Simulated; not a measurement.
Initial-state core-level shifts of the fermium ion Fm2+ when its valence configuration changes from [Rn] 5f12. Calculated with a radial shooting solver on a logarithmic mesh with Libxc functionals: Dirac Kohn-Sham, PBE, spin-unpolarised, spherical densities, finite nucleus; open shells fill j = l - 1/2 first; Fermi nuclear charge, rms radius 5.89 fm (estimated from 0.836 A^(1/3) + 0.57 fm). Shifts are changes of the shell-averaged eigenvalues in eV (positive: less bound); the change of the density at the nucleus, which sets a Mossbauer isomer shift, is in e/bohr^3, on a base of 1.218e+07.

| valence | 4f | 5s | 6s | 6p | density at nucleus |
|---|---|---|---|---|---|
| 5f10 6d2 | -11.627 | -11.407 | -7.430 | -5.717 | +378 |
| 5f10 7s2 | -15.577 | -15.357 | -11.445 | -9.350 | +1444 |
| 5f9.5 6d2 7p0.5 | -16.237 | -15.921 | -10.763 | -8.487 | +527 |
| 5f11.5 7s0.5 | -3.592 | -3.565 | -2.754 | -2.271 | +306 |
| 5f11 6d1 | -5.628 | -5.548 | -3.728 | -2.896 | +177 |
| 5f11 7s1 | -7.402 | -7.330 | -5.593 | -4.598 | +648 |
| 5f11.5 6d0.5 | -2.763 | -2.730 | -1.865 | -1.456 | +86 |
| 5f11 7p1 | -8.457 | -8.386 | -6.661 | -5.617 | +250 |
| 5f8.5 6d2 7s1 7p0.5 | -24.911 | -24.338 | -16.539 | -13.126 | +1342 |

Timing: 10 timed runs behind this took 0.26 to 0.29 s of wall time each (median 0.28 s), on one thread (processor not recorded).
